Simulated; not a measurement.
Sr I, 38 electrons, occupied as [Kr] 4d(3/2: 1, 5/2: 0) 5s1 (not the ground configuration).

All-electron calculation, Dirac Kohn-Sham, relativistic LDA (MacDonald-Vosko exchange, VWN5 correlation), spin-unpolarised, spherical densities, finite nucleus; Fermi nuclear charge, rms radius 4.224 fm. Program: a radial shooting solver on a logarithmic mesh with Libxc functionals.

Energy parts (eV):
| part | energy |
|---|---|
| total | -86330.571 |
| kinetic | 88714.201 |
| electron-nucleus | -208388.701 |
| Hartree | 36007.123 |
| exchange-correlation | -2663.195 |

Orbitals (lengths in bohr, moments of r in powers of bohr; <r^-3> diverges for s and p1/2; r(max) is where P^2 peaks):
| orbital | occ. | eigenvalue (eV) | r(max) | <r^-3> |
|---|---|---|---|---|
| 1s1/2 | 2 | -15846.49 | 0.02563 | - |
| 2s1/2 | 2 | -2146.996 | 0.1457 | - |
| 2p1/2 | 2 | -1957.238 | 0.1138 | - |
| 2p3/2 | 4 | -1889.354 | 0.1173 | 1704 |
| 3s1/2 | 2 | -330.6473 | 0.4371 | - |
| 3p1/2 | 2 | -261.3245 | 0.4254 | - |
| 3p3/2 | 4 | -250.8891 | 0.4344 | 264.7 |
| 3d3/2 | 4 | -128.2313 | 0.3742 | 36.23 |
| 3d5/2 | 6 | -126.4023 | 0.3769 | 34.84 |
| 4s1/2 | 2 | -39.7688 | 1.190 | - |
| 4p1/2 | 2 | -22.6650 | 1.308 | - |
| 4p3/2 | 4 | -21.5017 | 1.336 | 29.52 |
| 5s1/2 | 1 | -3.3902 | 3.697 | - |
| 4d3/2 | 1 | -1.0150 | 2.258 | 0.7976 |
| 4d5/2 | 0 | -0.9772 | 2.291 | 0.7488 |

The highest occupied level is 4d3/2 at -1.015 eV. The electron density at the nucleus is 6.035e+04 e/bohr^3. The density falls to 0.001 e/bohr^3 at r = 5.01 bohr. Summed over all electrons, <r^2> = 69.93 bohr^2, which gives a Langevin (diamagnetic) susceptibility term of -55.4 x 10^-6 cm^3/mol.

Cost: the run behind this took 0.14 s of wall time on one thread (processor not recorded).
